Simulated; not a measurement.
CH5B2Cl, SMILES `BB(C)Cl`. Total charge 0; spin multiplicity 1.

| atom | x (Å) | y (Å) | z (Å) |
| --- | --- | --- | --- |
| B1 | 0.9736 | -0.7266 | 1.0926 |
| B2 | -0.2334 | -0.3661 | 0.0147 |
| C3 | -0.4659 | 0.8860 | -0.8779 |
| Cl4 | -1.4440 | -1.6683 | -0.0174 |
| H5 | 1.9354 | -1.3612 | 0.7624 |
| H6 | 0.9039 | -0.4175 | 2.2483 |
| H7 | -0.9614 | 0.6452 | -1.8215 |
| H8 | -1.1492 | 1.5475 | -0.3269 |
| H9 | 0.4411 | 1.4611 | -1.0743 |

Give the diagnostics of a CCSD(T)/def2-TZVPP run (frozen core, the Gaussian-basis code of the program). (Estimate.)

The calculation gave: T1 = 0.0114, largest single amplitude 0.021, largest double 0.026, (T) share of the correlation energy 3.8 %, 10 CCSD cycles. The RHF solution is stable towards an unrestricted one. T1 lies under the customary mark of 0.02 for closed shells.
